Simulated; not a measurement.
The program was given this input:
Input:
```yaml
crystal:
  periodic: [false, false, false]
  atoms:
    - {symbol: O, position_ang: [-0.10364914, -0.12932954, 0.58989088]}
    - {symbol: C, position_ang: [0.11172867, 0.04016533, -0.60083038]}
    - {symbol: H, position_ang: [0.14193939, 1.01608503, -1.10404748]}
    - {symbol: H, position_ang: [0.28838394, -0.85776849, -1.21133073]}
    - {symbol: H, position_ang: [-0.27150229, 0.63532785, 1.20123344]}
basis:
  gaussian:
    orbitals: 6-311G__.json
total_charge: 1
magnetization: {spin_polarized: false}
correlation: {method: mp2}
```
The basis file holds 6-311G** in the JSON format of the Basis Set Exchange.

### Question
What is the computed MP2 correlation energy (MP2/6-311G**)?

### Answer
-0.3247 Eh

### Question
What total energy does MP2/6-311G** give?

### Answer
-114.5172 Eh
